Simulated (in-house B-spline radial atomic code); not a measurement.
Ionisation energies along the 32-electron series, configuration [Ar] 3d10 4s2 4p2, as differences of self-consistent energies. Dirac energy differences include first-order Breit, QED and recoil terms. NIST's values go from ground level to ground level; the uncertainty of those that are theory runs from under 0.1 % in few-electron ions to several per cent in heavy many-electron ones. Computed with a B-spline radial code for spherical atoms: Dirac-Hartree-Fock, average of the configuration, finite nuclei.

```tsv
ion	configuration after	ionisation energy (eV)	IE/(q+1)² (eV)	Breit and QED recoil part (eV)	tabulated value (eV)	tabulated kind	computed minus tabulated (eV)
Hg48+	[Ar] 3d10 4s2 4p1	2651.2	1.1042	-2.9964	2745	tabulated theory	-94
Tl49+	[Ar] 3d10 4s2 4p1	2752.9	1.1012	-3.1643	2854	tabulated theory	-101
Pb50+	[Ar] 3d10 4s2 4p1	2856.7	1.0983	-3.3391	2965	tabulated theory	-108
Bi51+	[Ar] 3d10 4s2 4p1	?	?	?	?	tabulated theory	?
Po52+	[Ar] 3d10 4s2 4p1	?	?	?	?	tabulated theory	?
At53+	[Ar] 3d10 4s2 4p1	3180.3	1.0906	-3.9059	3312	tabulated theory	-132
Rn54+	[Ar] 3d10 4s2 4p1	3292.4	1.0884	-4.1096	3433	tabulated theory	-141
Fr55+	[Ar] 3d10 4s2 4p1	3406.6	1.0863	-4.3213	3556	tabulated theory	-149
Ra56+	[Ar] 3d10 4s2 4p1	?	?	?	?	tabulated theory	?
Ac57+	[Ar] 3d10 4s2 4p1	3641.5	1.0825	-4.7691	3811	tabulated theory	-170
Th58+	[Ar] 3d10 4s2 4p1	3762.2	1.0808	-5.0057	3943	tabulated theory	-181
Pa59+	[Ar] 3d10 4s2 4p1	3885.0	1.0792	-5.2513	4077	tabulated theory	-192
U60+	[Ar] 3d10 4s2 4p1	4010.1	1.0777	-5.5059	4214	tabulated theory	-204
Np61+	[Ar] 3d10 4s2 4p1	4137.5	1.0763	-5.7699	4353	tabulated theory	-216
```

Task: Fill in the row of Bi51+.

Result: ionisation energy (eV): 2962.5; IE/(q+1)² (eV): 1.0956; Breit and QED recoil part (eV): -3.5208; tabulated value (eV): 3078; computed minus tabulated (eV): -116.

Task: Fill in the row of Po52+.

Result: ionisation energy (eV): 3070.3; IE/(q+1)² (eV): 1.093; Breit and QED recoil part (eV): -3.7096; tabulated value (eV): 3194; computed minus tabulated (eV): -124.

Task: Fill in the row of Ra56+.

Result: ionisation energy (eV): 3523.0; IE/(q+1)² (eV): 1.0843; Breit and QED recoil part (eV): -4.541; tabulated value (eV): 3682; computed minus tabulated (eV): -159.

Where a p, d or f electron is removed, the computed value is a mean over both j, so part of the spin-orbit splitting enters the gap to the tabulated one, beside averaging over terms, missing correlation and the tabulated value's own uncertainty.

Cost: 28 timed runs behind this needed 0.4 to 1.2 s of wall time each (median 0.64 s), on one thread (processor not recorded).
